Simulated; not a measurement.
The numbers below are computed, except where a source is named.
Ra I, 88 electrons, occupied as [Hg] 6p4 7s2 6d2 (not the ground configuration). Code: a radial shooting solver on a logarithmic mesh with Libxc functionals. Model: scalar-relativistic Kohn-Sham, PBEsol, spin-polarised, spherical densities, finite nucleus; open shells are filled with parallel spins first (spin-orbit coupling, left out, can overturn this in heavy ions); Fermi nuclear charge, rms radius 5.7211 fm.

Local quantities along the radius. ELF = 1/(1 + alpha^2) is the electron localisation function; alpha = (tau - tau_W)/tau_unif compares the Pauli kinetic energy density with that of the uniform gas (summed over spins); 4 pi r^2 rho is in e/bohr. tau is taken from the large components.

| r (bohr) | ELF | alpha | 4 pi r^2 rho |
|---|---|---|---|
| 0.001296 | 0.999 | 0.02414 | 24.76 |
| 0.001814 | 0.999 | 0.02907 | 37.82 |
| 0.002518 | 0.999 | 0.03714 | 55.15 |
| 0.003524 | 0.997 | 0.05203 | 77.13 |
| 0.004892 | 0.994 | 0.08065 | 99.97 |
| 0.006791 | 0.980 | 0.1434 | 118.4 |
| 0.009502 | 0.916 | 0.3034 | 125.4 |
| 0.01319 | 0.673 | 0.6977 | 118.6 |
| 0.01846 | 0.363 | 1.325 | 110.6 |
| 0.02562 | 0.409 | 1.203 | 124.2 |
| 0.03557 | 0.679 | 0.6879 | 158.1 |
| 0.04978 | 0.714 | 0.6329 | 168.2 |
| 0.0691 | 0.417 | 1.183 | 140.2 |
| 0.09669 | 0.458 | 1.088 | 144.4 |
| 0.1342 | 0.709 | 0.6411 | 160.5 |
| 0.1863 | 0.406 | 1.208 | 111.2 |
| 0.2607 | 0.470 | 1.062 | 103.8 |
| 0.362 | 0.713 | 0.6339 | 105.4 |
| 0.5065 | 0.374 | 1.293 | 51.71 |
| 0.7031 | 0.520 | 0.9599 | 34.04 |
| 0.9761 | 0.611 | 0.7975 | 22.57 |
| 1.366 | 0.365 | 1.320 | 9.884 |
| 1.896 | 0.521 | 0.9592 | 5.209 |
| 2.653 | 0.345 | 1.379 | 2.497 |
| 3.683 | 0.394 | 1.241 | 1.332 |
| 5.113 | 0.541 | 0.9210 | 0.5792 |
| 7.155 | 0.275 | 1.625 | 0.1071 |
| 9.932 | 0.021 | 6.811 | 0.007426 |
| 13.9 | 0.000 | 80.36 | 0.0001244 |

On this mesh the ELF has minima near r = 0.022, 0.082, 0.22, 0.59, 1.4, 3.1 bohr, which separate the shells, and maxima near 0.042 (0.74), 0.13 (0.71), 0.36 (0.71), 0.83 (0.66), 1.9 (0.52), 5.1 (0.54).

The run behind this took 0.4 s of wall time on one thread (processor not recorded).
